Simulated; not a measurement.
Consider the formal hydrolysis of the Al–N bond: `[NH2][AlH][CH]=S` + H₂O → `[OH][AlH][CH]=S` + NH₃.

Calculated with an electronic-structure code (gas phase, PBE0-D4/def2-TZVP geometries, no zero-point term in ΔE). CCSD(T)/CBS is the MP2 limit (def2-TZVPP, def2-QZVPP) plus CCSD(T) − MP2 in def2-TZVPP, frozen cores. This one scheme is used for every species. DFT in def2-TZVPP. HSE06 is defined as in plane-wave codes. One conformer a species, not always the lowest.

`[NH2][AlH][CH]=S`:

Z-matrix (Å, degrees):
```
N
Al 1 1.757
H 1 1.006 2 126.2
H 1 1.008 2 122.6 3 180.0
C 2 1.975 1 115.2 3 -180.0
H 2 1.582 1 121.1 3 0.0
S 5 1.619 2 119.1 1 0.1
H 5 1.095 2 124.1 1 -179.9
```

H₂O:

Z-matrix (Å, degrees):
```
O
H 1 0.960
H 1 0.960 2 105.1
```

`[OH][AlH][CH]=S`:

Cartesian coordinates in Å:
```
O 0.914 1.504 -0.617
Al 0.893 -0.091 -0.061
C -0.887 -0.825 0.379
S -2.159 0.156 0.169
H 0.078 1.968 -0.691
H 2.252 -0.877 0.070
H -1.090 -1.834 0.752
```

NH₃:

Z-matrix (Å, degrees):
```
N
H 1 1.013
H 1 1.013 2 107.1
H 1 1.013 2 107.1 3 -114.5
```

| species | HSE06 energy (Eh) |
| --- | --- |
| `[NH2][AlH][CH]=S` | -735.56073 |
| H₂O | -76.37727 |
| `[OH][AlH][CH]=S` | -755.44158 |
| NH₃ | -56.51254 |

Work out ΔE.

ΔE = (-755.44158) + (-56.51254) − (-735.56073) − (-76.37727) = -0.01612 Eh = -42.3 kJ/mol. CCSD(T)/CBS gives -41.7 kJ/mol.

What do rigid-rotor, harmonic-oscillator terms from PBE0-D4/def2-TZVP frequencies (298.15 K, 1 bar) make of the CCSD(T)/CBS value? (Estimate.)

The program gave: ΔZPE = +2.8 kJ/mol, ΔH = -39.8 kJ/mol, ΔS = -2 J/(mol·K), ΔG = -39.1 kJ/mol.

Largest T1 diagnostic among the species: 0.016.

Leaving LDA and LC-ωPBE aside and taking each functional with its dispersion term where it has one, the values, not all of them listed here, spread over 5.8 kJ/mol, from B2PLYP to revPBE-D4. In def2-TZVPP, CCSD(T) changes the Hartree–Fock value by +3.6 kJ/mol (the triples alone add +0.3 kJ/mol) and MP2 changes it by +3.1 kJ/mol.

Wall times of runs on species here (3 to 8 atoms): revPBE-D4/def2-TZVPP single point (4 runs), 0.2 to 2.6 s each; PBE-D4/def2-TZVPP single point (4 runs), 0.25 to 3.1 s each; LC-wPBE/def2-TZVPP single point (3 runs), 0.75 to 2.9 s each; PBE0-D4/def2-TZVP relaxation (4 runs), 0.8 to 27 s each; CCSD(T)/def2-TZVPP single point (4 runs), 0.3 to 51 s each; PBE0-D4/def2-TZVP vibrational analysis (4 runs), 0.8 to 95 s each. They ran on 2 threads of various AMD EPYC, Arm Neoverse and Intel Xeon processors (where recorded). Some hosts were shared, and the program was a development build.
